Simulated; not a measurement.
Bi3+, configuration [Kr] 4d10 4f14 5s2 5p5 5d10 6s2 7s1 (not the ground configuration). Method: scalar-relativistic Kohn-Sham, HCTH/407, spin-polarised, spherical densities, finite nucleus; open shells are filled with parallel spins first (spin-orbit coupling, left out, can overturn this in heavy ions); Fermi nuclear charge, rms radius 5.5211 fm; computed with a radial shooting solver on a logarithmic mesh with Libxc functionals.

Radial electron density D(r) = 4 pi r^2 rho(r):

r (bohr)  D(r) (e/bohr)  spin D(r)
0.000969          12.53   0.000422
0.001324          19.42   0.000659
0.001823          29.73    0.00102
0.002491          43.68    0.00156
0.00343           62.07    0.00240
0.004686          82.62    0.00376
0.006402          102.1    0.00631
0.008816          114.7     0.0119
0.01204           115.0     0.0237
0.01645           106.4     0.0469
0.02266           104.4     0.0841
0.03096           124.7      0.116
0.04229           153.5      0.100
0.05824           151.3     0.0247
0.07956           126.0     0.0301
0.1096            136.4      0.202
0.1497            144.7      0.160
0.2045            98.21   -0.00885
0.2816            90.35      0.402
0.3847            96.31      0.260
0.5256            53.23      0.110
0.7238            28.60       1.35
0.9889            21.71       1.40
1.351             11.30      0.534
1.86              3.909     0.0793
2.542            0.9094     0.0181
3.5              0.4544      0.345
4.782            0.2762      0.275
6.533           0.03783     0.0378
8.996         0.0009490   0.000949

D(r) has 5 maxima, at r = 0.0103, 0.0488, 0.136, 0.347, 3.64 bohr, and minima at 0.0203, 0.0869, 0.246, 3.28 bohr, inside which lie 1.87, 10.98, 30.09, 79.14 electrons.

The calculation behind this took 0.55 s (wall time) on one thread (processor not recorded).
